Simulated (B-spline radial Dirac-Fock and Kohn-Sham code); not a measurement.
**The Br-like isoelectronic sequence (35 electrons), Z = 91 to 110**

The computed values come from a radial B-spline solver: Dirac-Fock energy differences between relaxed states, corrected for Breit and QED terms. Binding energies in eV, tabulated ground configurations ([Ar] 3d10 4s2 4p5 throughout). The model has no electron correlation.

```tsv
ion	1s	3d3/2	4s	outermost level	NIST ionisation energy
Pa⁵⁶⁺	115811.1	6666.7	4011.3	3657.8 (4p)	3558 ± 5
U⁵⁷⁺	118906.0	6876.6	4148.0	3779.3 (4p)	3675 ± 6
Np⁵⁸⁺	122075.0	7090.0	4287.6	3903.0 (4p)	3792 ± 6
Pu⁵⁹⁺	125292.8	7306.7	4430.1	4029.0 (4p)	3911 ± 7
Am⁶⁰⁺	128582.3	7526.8	4575.6	4157.2 (4p)	4033 ± 10
Cm⁶¹⁺	131944.6	7750.4	4724.2	4287.7 (4p)	4156 ± 12
Bk⁶²⁺	?	?	?	?	?
Cf⁶³⁺	138860.6	8207.7	5030.7	4555.7 (4p)	4407 ± 19
Es⁶⁴⁺	142425.2	8441.6	5188.8	4693.3 (4p)	4537 ± 24
Fm⁶⁵⁺	146060.2	8678.9	5350.1	4833.2 (4p)	4670 ± 30
Md⁶⁶⁺	149773.0	8919.6	5514.8	4975.5 (4p)	4800 ± 40
No⁶⁷⁺	153563.2	9163.9	5682.9	5120.3 (4p)	4930 ± 40
Lr⁶⁸⁺	157427.7	9411.6	5854.5	5267.6 (4p)	5070 ± 50
Rf⁶⁹⁺	161378.9	9662.8	6029.7	5417.4 (4p)	5210 ± 50
Db⁷⁰⁺	165414.6	9917.6	6208.7	5569.7 (4p)	5350 ± 60
Sg⁷¹⁺	169537.2	10175.8	6391.4	5724.7 (4p)	5490 ± 60
Bh⁷²⁺	173749.5	10437.6	6577.9	5882.3 (4p)	5640 ± 70
Hs⁷³⁺	178057.5	10703.0	6768.5	6042.5 (4p)	5780 ± 90
Mt⁷⁴⁺	182448.4	10971.9	6962.9	6205.5 (4p)	5930 ± 90
Ds⁷⁵⁺	186940.7	11244.4	7161.6	6371.2 (4p)	6080 ± 100
```

Q: Fill in the row of Bk⁶²⁺.

A: 1s 135369.0, 3d3/2 7977.3, 4s 4875.9, outermost 4420.6 (4p), NIST 4281 ± 15 eV.

NIST's values are for the lowest levels; a dash marks a value that is missing or belongs to another shell. Their kind here: theoretical. Where a p, d or f shell is open in either ion the computed value averages over both j values and all terms, while the table refers to the lowest levels; that difference holds spin-orbit splitting (largest in heavy or highly charged ions), term energies where several electrons share open shells, and correlation, and it can reach 10 % or more.
